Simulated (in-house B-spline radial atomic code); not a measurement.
**Fm6+: [Xe] 4f14 5d9 5f8 6s2 6p6 6g1 (an excited or competing configuration)**

All numbers are computed (Dirac-Hartree-Fock, average of configuration; Fermi nucleus of rms radius 5.88517 fm) with a B-spline radial code for spherical atoms, not measured.

Screening seen three ways: the hydrogenic charge with the same mean radius, Z_r = [3n² - l(l+1)]/(2<r>), the one with the same energy, Z_e = n√(-2ε), and Slater's rules. Values are occupation-weighted means over j. An effective charge above Z reflects the relativistic contraction of the inner shells.

```json
{"shell": "1s", "electrons": "2", "ε (eV)": "-143140", "<r> (bohr)": "0.01201", "Z_r": "124.95", "Z_e": "102.57", "Slater": "99.70"}
{"shell": "2s", "electrons": "2", "ε (eV)": "-27918", "<r> (bohr)": "0.04946", "Z_r": "121.30", "Z_e": "90.60", "Slater": "95.85"}
{"shell": "2p", "electrons": "6", "ε (eV)": "-23082", "<r> (bohr)": "0.04713", "Z_r": "106.09", "Z_e": "82.38", "Slater": "95.85"}
{"shell": "3s", "electrons": "2", "ε (eV)": "-7407.3", "<r> (bohr)": "0.1293", "Z_r": "104.41", "Z_e": "70.00", "Slater": "88.75"}
{"shell": "3p", "electrons": "6", "ε (eV)": "-6052.5", "<r> (bohr)": "0.1344", "Z_r": "93.02", "Z_e": "63.27", "Slater": "88.75"}
{"shell": "3d", "electrons": "10", "ε (eV)": "-4769.3", "<r> (bohr)": "0.1248", "Z_r": "84.17", "Z_e": "56.17", "Slater": "78.85"}
{"shell": "4s", "electrons": "2", "ε (eV)": "-2106.6", "<r> (bohr)": "0.2789", "Z_r": "86.04", "Z_e": "49.77", "Slater": "72.25"}
{"shell": "4p", "electrons": "6", "ε (eV)": "-1652.4", "<r> (bohr)": "0.301", "Z_r": "76.41", "Z_e": "44.08", "Slater": "72.25"}
{"shell": "4d", "electrons": "10", "ε (eV)": "-1170.3", "<r> (bohr)": "0.3142", "Z_r": "66.83", "Z_e": "37.10", "Slater": "60.85"}
{"shell": "4f", "electrons": "14", "ε (eV)": "-718.97", "<r> (bohr)": "0.3044", "Z_r": "59.14", "Z_e": "29.08", "Slater": "49.45"}
{"shell": "5s", "electrons": "2", "ε (eV)": "-584.26", "<r> (bohr)": "0.5684", "Z_r": "65.98", "Z_e": "32.77", "Slater": "42.35"}
{"shell": "5p", "electrons": "6", "ε (eV)": "-432.52", "<r> (bohr)": "0.6353", "Z_r": "57.45", "Z_e": "28.19", "Slater": "42.35"}
{"shell": "5d", "electrons": "9", "ε (eV)": "-263.24", "<r> (bohr)": "0.7325", "Z_r": "47.10", "Z_e": "21.99", "Slater": "29.20"}
{"shell": "6s", "electrons": "2", "ε (eV)": "-165.89", "<r> (bohr)": "1.185", "Z_r": "45.58", "Z_e": "20.95", "Slater": "16.30"}
{"shell": "6p", "electrons": "6", "ε (eV)": "-120.03", "<r> (bohr)": "1.382", "Z_r": "38.35", "Z_e": "17.82", "Slater": "16.30"}
{"shell": "5f", "electrons": "8", "ε (eV)": "-113.44", "<r> (bohr)": "0.933", "Z_r": "33.76", "Z_e": "14.44", "Slater": "20.55"}
{"shell": "6g", "electrons": "1", "ε (eV)": "-19.244", "<r> (bohr)": "5.811", "Z_r": "7.57", "Z_e": "7.14", "Slater": "-"}
```

The least bound orbital is 6g7/2 at -19.23 eV, and it is also the most diffuse (<r> = 5.817 bohr). The part-filled 5d shell lies below the filled 6p shell in orbital energy.

Spin-orbit splittings of the orbital energies (j = l + 1/2 above j = l - 1/2 when positive): 2p 5852 eV, 3p 1390 eV, 3d 265.2 eV, 4p 381.8 eV, 4d 68.17 eV, 4f 18.69 eV, 5p 99.48 eV, 5d 15.36 eV, 6p 21.95 eV, 5f 2.55 eV, 6g -0.02241 eV.

For the 1s electron the small component carries 15.5 % of the norm, the zero-frequency Breit interaction raises the level by 687.8 eV, self-energy by 496.5 eV, and vacuum polarisation lowers it by 141.1 eV.

Time and hardware: the run behind this needed 3.1 s on one thread (processor not recorded).
